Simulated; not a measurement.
Reactions of C₂H₆BCl, SMILES `CB(C)Cl`.

Computed with an electronic-structure code on PBE0-D4/def2-TZVP structures; ΔE is electronic, products minus reactants. CCSD(T)/CBS is the MP2 limit (def2-TZVPP, def2-QZVPP) plus CCSD(T) − MP2 in def2-TZVPP, frozen cores. This one scheme is used for every species, atoms too. DFT in def2-TZVPP. Open shells (•) are unrestricted, without spin–orbit coupling. Spin–orbit coupling would lower the free atoms: a little for B, C, Cl. def2 core potentials past Kr. For Br, W outer-core shells are correlated without core-valence functions, so the limit isn't a true one: a few kJ/mol of doubt a bond, and 10 to 20 or more in all where bonds break to atoms. Scalar relativity is left out up to krypton. One conformer a species, not always the lowest.

```tsv
reaction	PBE0-D4 (kcal/mol)	ωB97M-V (kcal/mol)	ωB97X-V (kcal/mol)	CCSD(T)/CBS(def2) (kcal/mol)
`CB(C)Cl` + CH₃OH → `CB(C)CO` + HCl	23.9	23.8	24.0	24.1
`CB(C)Cl` + `O[SiH3]` → `CB(Cl)O[SiH3]` + CH₄	-32.4	-33.3	-33.1	-33.2
`CB(C)Cl` + HBr → `CB(Cl)Br` + CH₄	-17.9	-17.4	-17.4	-18.4
`CB(C)Cl` + `[OH][W]([F])(=[S])=[S]` → `C[O][W]([F])(=[S])=[S]` + `CBCl`	22.1	22.5	21.0	21.9
`CB(C)Cl` + `C=CNC` → `C=CN(C)C` + `CBCl`	16.6	16.6	15.8	15.9
`CB(C)Cl` + CH₃NH₂ → `CNB(C)C` + HCl	-7.9	-8.0	-7.5	-8.4
`CB(C)Cl` + CH₃NH₂ → `CNB(C)Cl` + CH₄	-32.6	-32.7	-32.3	-32.9
`CB(C)Cl` + H₂O → `CB(C)O` + HCl	-8.4	-9.4	-9.3	-8.4
`CB(C)Cl` → B• + 2 C• + Cl• + 6 H•	922.4	919.5	916.2	912.4
`CB(C)Cl` + NH₃ → `CB(N)Cl` + CH₄	-30.1	-30.4	-30.2	-29.8
```

Largest T1 diagnostic: 0.022, for `[OH][W]([F])(=[S])=[S]`.

Wall-clock times of runs on species here (2 to 15 atoms): PBE0-D4/def2-TZVPP single point (21 runs), 0.2 to 4.9 s each; PBE0-D4/def2-TZVP vibrational analysis (20 runs), 0.8 s to 3.6 min each. They ran on 2 to 8 threads of various AMD EPYC and Arm Neoverse processors (where recorded). Some hosts were shared, and the program was a development build.
